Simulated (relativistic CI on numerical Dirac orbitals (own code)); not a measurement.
Method of calculation: Dirac-Coulomb-Breit CI, KLI orbitals optimised for each configuration, model QED, unscaled Slater integrals (own radial code, finite nucleus).

Configurations in the expansion (outside the closed core [Ne]): 3s²3p⁶3d⁹, 3s²3p⁵3d¹⁰, 3s3p⁶3d¹⁰, 3s²3p⁶3d⁸4s, 3s²3p⁶3d⁸4p, 3s²3p⁶3d⁸4d, 3s²3p⁴3d¹⁰4s, 3s²3p⁵3d⁹4s, 3s²3p⁶3d⁸4f, 3s²3p⁶3d⁷4s², 3s²3p⁴3d¹⁰4p, 3s²3p⁵3d⁹4p, 3s²3p⁶3d⁷4s4p, 3s²3p⁴3d¹⁰4d, 3s²3p⁶3d⁷4s4d, 3s²3p⁶3d⁸5s, 3s²3p⁶3d⁷4p², 3s3p⁵3d¹⁰4s, 3s²3p⁵3d⁹4d, 3s²3p⁵3d⁸4s², 3s²3p⁶3d⁸5p, 3s²3p⁵3d⁹4f, 3s²3p⁶3d⁷4p4d, 3s3p⁵3d¹⁰4p, 3s3p⁶3d⁹4s, 3s²3p⁵3d⁸4s4p, 3s²3p⁶3d⁸5d, 3s²3p⁶3d⁸5f, 3s²3p⁶3d⁸5g, 3s²3p⁶3d⁷4d², 3s3p⁵3d¹⁰4d, 3s²3p⁵3d⁸4s4d, 3s²3p⁵3d⁸4p², 3s²3p⁴3d⁹4s², 3s3p⁶3d⁹4p, 3s²3p⁶3d⁸6s. Levels of other configurations are missing.

At this charge energies of transitions that change n are usually good to better than 1 %, and those within a shell (Δn = 0) to a few per cent.

Outline of the computed level scheme of Cn LXXXVI. Lowest level of each configuration: 3s²3p⁶3d⁹ ²D5/2 at 0.00 eV; 3s²3p⁵3d¹⁰ ²P°3/2 at 1155.31 eV; 3s²3p⁶3d⁸4s ⁴F9/2 at 4011.12 eV; 3s²3p⁶3d⁸4p ⁴D°7/2 at 4211.94 eV; 3s3p⁶3d¹⁰ ²S1/2 at 4372.85 eV; 3s²3p⁵3d⁹4s ⁴F°9/2 at 5130.17 eV.

Some strong electric-dipole decays among the lowest 45 levels: 3s3p⁶3d¹⁰ ²S1/2 → 3s²3p⁵3d¹⁰ ²P°3/2 (2.6e+14 s⁻¹); 3s²3p⁵3d⁹4s ²D°5/2 → 3s²3p⁶3d⁹ ²D5/2 (2.5e+14 s⁻¹); 3s²3p⁵3d¹⁰ ²P°1/2 → 3s²3p⁶3d⁹ ²D3/2 (2.3e+14 s⁻¹); 3s²3p⁵3d⁹4s ²F°7/2 → 3s²3p⁶3d⁹ ²D5/2 (2.2e+14 s⁻¹); 3s²3p⁵3d⁹4s ²P°3/2 → 3s²3p⁶3d⁹ ²D5/2 (1.9e+14 s⁻¹); 3s²3p⁶3d⁸4p ²D°3/2 → 3s²3p⁶3d⁹ ²D3/2 (1.3e+14 s⁻¹); 3s²3p⁵3d⁹4s ²D°3/2 → 3s²3p⁶3d⁹ ²D5/2 (1.2e+14 s⁻¹); 3s²3p⁶3d⁸4p ²F°7/2 → 3s²3p⁶3d⁹ ²D5/2 (8.3e+13 s⁻¹).

LS names give the leading component of a level, which can be under half, so a name can repeat, a term be missing and a line seem to break the LS rules.

Timing: the run behind this took 24 s of wall time on one thread (processor not recorded).
